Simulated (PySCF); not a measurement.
Choosing a molecule for a target property.

Each SMILES stands for a single optimised conformer of the isolated species, non-relativistic unless stated; the electronic structure was computed with PySCF and density fitting.

The conformers computed, where there is a choice (atom-mapped SMILES and torsion angles):
- `[CH2:1]=[CH:2]/[CH:3]=[CH:4]/[CH2:5][O:6][SiH3:7]`: C1–C2–C3–C4 -179°, C3–C4–C5–O6 132°, C4–C5–O6–Si7 180°
- `[SiH3:1][GeH2:2][GeH2:3][SH:4]`: Si1–Ge2–Ge3–S4 -175°, H–S4–Ge3–Ge2 -57°
- `[CH2:1]=[CH:2]/[CH:3]=[C:4](/[CH3:5])[O:6][SiH3:7]`: C1–C2–C3–C4 180°, C3–C4–O6–Si7 170°
- `[CH2:1]=[CH:2]/[CH:3]=[C:4](\[CH3:5])[O:6][SiH3:7]`: C1–C2–C3–C4 179°, C3–C4–O6–Si7 -3°
- `[CH2:1]=[C:2]([O:3][CH3:4])[C@@H:5]1[CH2:6][SiH2:7]1`: C1–C2–O3–C4 0°, C1–C2–C5–C6 -143°
- `[O:1]=[C:2]([OH:3])[GeH2:4][CH2:5][Cl:6]`: O1–C2–Ge4–C5 52°, C2–Ge4–C5–Cl6 65°, H–O3–C2–O1 0°

The conformers of `C=CC[C@H]1CC[O+]([GaH3-])C1` and `CO[C@@H]1C=CC[SiH2]1` aren't listed.

(1) Wanted: HOMO–LUMO gap below 10.8 eV (wB97X-D/def2-SVPD) and static isotropic polarisability above 120 au (wB97X-D/def2-SVPD), at PBE0-D3(BJ)/def2-SVP geometries. Which candidate meets both?
A. `CO[C@@H]1C=CC[SiH2]1`
B. `C=C/C=C/CO[SiH3]`
C. `[SiH3][GeH2][GeH2][SH]`
D. `C=CC[C@H]1CC[O+]([GaH3-])C1`

(2) Wanted: vertical ionisation energy between 8.3 eV and 8.8 eV (ΔSCF wB97X-D/def2-SVPD) and dipole moment below 1.8 D (wB97X-D/def2-SVPD), at PBE0-D3(BJ)/def2-SVP geometries. Which candidate meets both?
A. `[GeH2]([SiH3])[GeH2][SH]`
B. `C=C/C=C(\O[SiH3])C`
C. `C=C/C=C(\C)O[SiH3]`
D. `C=C/C=C/CO[SiH3]`

(3) Wanted: lowest triplet excitation (Tamm–Dancoff) below 3.2 eV (TDA wB97X-D/def2-SVPD) and HOMO energy above -8.7 eV (wB97X-D/def2-SVPD), at PBE0-D3(BJ)/def2-SVP geometries. Which candidate meets both?
A. `C=CC[C@H]1CC[O+]([GaH3-])C1`
B. `[SiH3][GeH2][GeH2][SH]`
C. `C=C/C=C(/C)O[SiH3]`
D. `C=C/C=C/CO[SiH3]`
E. `Cl[CH2][GeH2][C](O)=O`
F. `C([C@@H]1C[SiH2]1)(OC)=C`

Answers

(1) C. Computed values:
| species | HOMO–LUMO gap | static isotropic polarisability |
| --- | --- | --- |
| C=C/C=C/CO[SiH3] | 9.25 eV | 101.6 au |
| [SiH3][GeH2][GeH2][SH] | 9.68 eV | 122.3 au |
| CO[C@@H]1C=CC[SiH2]1 | 10.69 eV | 89.1 au |
| C=CC[C@H]1CC[O+]([GaH3-])C1 | 10.88 eV | 117.6 au |

(2) D. Computed values:
```csv
species,vertical ionisation energy,dipole moment
C=C/C=C(\O[SiH3])C,7.76 eV,1.98 D
C=C/C=C(\C)O[SiH3],7.88 eV,0.49 D
C=C/C=C/CO[SiH3],8.65 eV,0.97 D
[GeH2]([SiH3])[GeH2][SH],9.05 eV,1.71 D
```

(3) C. Computed values:
```
                    species  lowest triplet excitation (Tamm–Dancoff)  HOMO energy
         C=C/C=C(/C)O[SiH3]                                   3.07 eV     -7.68 eV
           C=C/C=C/CO[SiH3]                                   3.23 eV     -8.50 eV
   C([C@@H]1C[SiH2]1)(OC)=C                                   4.27 eV     -7.93 eV
C=CC[C@H]1CC[O+]([GaH3-])C1                                   4.46 eV     -9.24 eV
      Cl[CH2][GeH2][C](O)=O                                   4.65 eV     -9.92 eV
     [SiH3][GeH2][GeH2][SH]                                   4.94 eV     -8.85 eV
```

Timing: 8 timed runs behind this (TDDFT wB97X-D/def2-SVPD; inputs of 11 to 24 atoms) took 79 s to 27 min of wall time each (median 2.4 min), on one thread of various Arm Neoverse processors. The hosts were shared, so the times are rough.
